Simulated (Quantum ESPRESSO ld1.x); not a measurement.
Tc28+, 15 electrons, occupied as [Ne] 3s2 3p3.

All-electron calculation, scalar-relativistic Kohn-Sham, LDA (Slater exchange, Perdew-Zunger correlation), spin-polarised, spherical densities, point nucleus; open shells are filled with parallel spins first. Program: ld1.x of Quantum ESPRESSO 7.5.

Energy parts (eV):
| part | energy |
|---|---|
| total | -101263.81 |
| kinetic | 105011.38 |
| electron-nucleus | -221051.20 |
| Hartree | 16940.69 |
| exchange-correlation | -2164.69 |

Orbitals (lengths in bohr, moments of r in powers of bohr; r(max) is where P^2 peaks; r(90%) holds 90 % of the orbital's charge):
\begin{tabular}{lrrrrrr}
orbital & occ. & eigenvalue (eV) & r(max) & <r^4> & <r> & r(90%) \\ \hline
1s up & 1 & -22236.3 & 0.022 & 6.535e-06 & 0.03431 & 0.0615 \\
1s down & 1 & -22230.7 & 0.022 & 6.533e-06 & 0.03431 & 0.0615 \\
2s up & 1 & -4318.66 & 0.126 & 0.001124 & 0.1479 & 0.228 \\
2s down & 1 & -4313.50 & 0.126 & 0.001118 & 0.1478 & 0.228 \\
2p up & 3 & -4021.15 & 0.101 & 0.0007920 & 0.1286 & 0.209 \\
2p down & 3 & -4014.96 & 0.101 & 0.0007885 & 0.1285 & 0.209 \\
3s up & 1 & -1625.50 & 0.345 & 0.03381 & 0.3658 & 0.531 \\
3s down & 1 & -1608.93 & 0.345 & 0.03421 & 0.3667 & 0.532 \\
3p up & 3 & -1530.44 & 0.331 & 0.03204 & 0.3553 & 0.526 \\
3p down & 0 & -1513.74 & 0.331 & 0.03245 & 0.3561 & 0.527 \\
\end{tabular}

The highest occupied level is 3p up at -1530.4 eV. Spin moment in Bohr magnetons: 3. Summed over all electrons, <r^2> = 0.9166 bohr^2, which gives a Langevin (diamagnetic) susceptibility term of -0.726 x 10^-6 cm^3/mol. For comparison, the ionisation energy in NIST's Atomic Spectra Database is 1559 eV (semi-empirical). In exact Kohn-Sham theory the highest level is minus the ionisation energy, but local and semilocal functionals leave it too shallow, through self-interaction and a potential that decays too fast; potentials with the right tail come closer. The density falls to 0.001 e/bohr^3 at r = 0.98 bohr.

The run behind this took 0.98 s of wall time on one thread (processor not recorded).
